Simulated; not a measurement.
The seaborgium ion Sg3+, configuration [Rn] 5f14 6d3 (the NIST ground configuration).

Calculated with a radial shooting solver on a logarithmic mesh with Libxc functionals: Dirac Kohn-Sham, PBE, spin-unpolarised, spherical densities, point nucleus; open shells are shared between the two j in proportion to 2j + 1.

Energy parts (eV):
total: -1110941.20
kinetic: 1519762.53
electron-nucleus: -3013785.22
Hartree: 400212.13
exchange-correlation: -17130.64

Orbitals (lengths in bohr, moments of r in powers of bohr):
orbital  occ.  eigenvalue (eV)       <r^4>
1s1/2       2        -165968.7   8.679e-08
2s1/2       2        -32863.63  0.00001085
2p1/2       2        -31789.26   5.907e-06
2p3/2       4        -23792.77  0.00001510
3s1/2       2        -8676.058   0.0003885
3p1/2       2        -8196.365   0.0003211
3p3/2       4        -6286.480   0.0006324
3d3/2       4        -5588.328   0.0003854
3d5/2       6        -5241.616   0.0004608
4s1/2       2        -2412.924    0.007416
4p1/2       2        -2189.951    0.007309
4p3/2       4        -1658.105     0.01318
4d3/2       4        -1324.426     0.01279
4d5/2       6        -1234.164     0.01483
4f5/2       6        -794.8767     0.01285
4f7/2       8        -768.9786     0.01378
5s1/2       2        -605.9998      0.1138
5p1/2       2        -511.3387      0.1286
5p3/2       4        -366.4173      0.2344
5d3/2       4        -232.4434      0.3351
5d5/2       6        -211.4772      0.3955
6s1/2       2        -118.3589       2.403
6p1/2       2         -87.9149       3.535
6p3/2       4         -62.4468       7.652
5f5/2       6         -59.1123       1.346
5f7/2       8         -55.4065       1.521
6d3/2     1.2         -30.1916       28.49
7s1/2       0         -29.8751       74.87
6d5/2     1.8         -28.3048       35.07
7p1/2       0         -23.0173       134.0
7p3/2       0         -19.2736       242.3

The highest occupied level is 6d5/2 at -28.305 eV. The configuration is held as typed, so some empty levels lie below it. The density falls to 0.001 e/bohr^3 at r = 3.66 bohr.

Cost: the run behind this took 0.27 s of wall time on one thread (processor not recorded).
